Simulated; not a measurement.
All-electron atom: Bi2+ in [Hg] 6p1. All-electron calculation, scalar-relativistic Kohn-Sham, PBE, spin-unpolarised, spherical densities, finite nucleus; Fermi nuclear charge, rms radius 5.5211 fm. Program: a radial shooting solver on a logarithmic mesh with Libxc functionals.

Normalised radial functions P(r) = r R(r), r in bohr:

r,5s,7s
0.001342,0.1219,0.0207
0.001848,0.1494,0.0254
0.002545,0.1792,0.0305
0.003532,0.2091,0.0355
0.004865,0.2317,0.0394
0.006699,0.2384,0.0405
0.009226,0.2155,0.0366
0.0127,0.1472,0.0250
0.0175,0.0228,0.0038
0.02409,-0.1476,-0.0252
0.03318,-0.3110,-0.0529
0.04569,-0.3613,-0.0613
0.06293,-0.1843,-0.0309
0.08666,0.2039,0.0352
0.1203,0.5141,0.0871
0.1657,0.2966,0.0478
0.2281,-0.3977,-0.0710
0.3142,-0.7442,-0.1208
0.4327,-0.0745,0.0098
0.5958,0.9872,0.1738
0.8206,1.3085,0.1179
1.13,0.8130,-0.1447
1.556,0.2683,-0.3110
2.143,0.0446,-0.1477
2.975,0.0029,0.2648
4.097,0.0001,0.5442
5.642,0.0000,0.4542
7.77,0.0000,0.1860
10.7,0.0000,0.0349
14.73,0.0000,0.0025

5s: eigenvalue -175.22 eV, 4 radial nodes at r = 0.0183, 0.0742, 0.192, 0.442 bohr, <r> = 0.831 bohr, 90 % of the charge inside 1.18 bohr. 7s (empty): eigenvalue -9.994 eV, 6 radial nodes at r = 0.0183, 0.0740, 0.190, 0.426, 0.959, 2.43 bohr, <r> = 4.73 bohr, 90 % of the charge inside 6.66 bohr.

The calculation behind this took 0.23 s of wall time on one thread (processor not recorded).
